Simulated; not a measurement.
Reaction (redistribution): `O[SiH2]O[SiH](Cl)Cl` + `C[CH2][GeH3]` → `O[SiH2][CH2][GeH3]` + `CO[SiH](Cl)Cl`

Computed with an electronic-structure code on PBE0-D4/def2-TZVP structures; ΔE is electronic, products minus reactants. CCSD(T)/CBS is the MP2 limit (def2-TZVPP, def2-QZVPP) plus CCSD(T) − MP2 in def2-TZVPP, frozen cores. Functionals use def2-TZVPP. B3LYP here is the variant with VWN-RPA as its local correlation; programs differ in this. For Ge outer-core shells are correlated without core-valence functions, which leaves a few kJ/mol of doubt a bond. Scalar relativity is left out up to krypton. One conformer a species, not always the lowest.

(1) Is it downhill or uphill in electronic energy at CCSD(T)/CBS, and by how much? (Best estimate.)

(2) What do these levels give: PBE-D4, r2SCAN-D4, PBE0-D4, B3LYP-D4, ωB97X-V, ωB97M-V, B2PLYP, HF/def2-TZVPP, SCS-MP2/def2-TZVPP, HF/def2-QZVPP, MP2/def2-QZVPP, HF/CBS(def2)? (Best estimate.)

Largest T1 diagnostic among the species: 0.011.

## Answers

(1) The program gave: Uphill: ΔE = +165.5 kJ/mol.

(2) The calculation gave: PBE-D4 149.9, r2SCAN-D4 160.8, PBE0-D4 155.9, B3LYP-D4 161.4, ωB97X-V 158.4, ωB97M-V 160.4, B2PLYP 164.5, HF/def2-TZVPP 172.5, SCS-MP2/def2-TZVPP 167.3, HF/def2-QZVPP 174.2, MP2/def2-QZVPP 169.9, HF/CBS(def2) 174.4 kJ/mol.

In def2-TZVPP, CCSD(T) changes the Hartree–Fock value by −9.1 kJ/mol (the triples alone add −2.2 kJ/mol) and MP2 changes it by −4.4 kJ/mol. From PBE to PBE0 (25 % exact exchange), in def2-TZVPP and without D4, ΔE moves by +5.8 kJ/mol.

Wall-clock times of runs on species here (9 to 12 atoms): PBE-D4/def2-TZVPP single point (4 runs), 1.8 to 10 s each on 2 to 4 threads, plus one NVIDIA H100 GPU for one of the runs; PBE0-D4/def2-TZVP vibrational analysis (3 runs), 96 s to 4.9 min each on 4 threads. They ran on various AMD EPYC and Arm Neoverse processors (where recorded). Some hosts and some GPUs were shared, and the program was a development build.
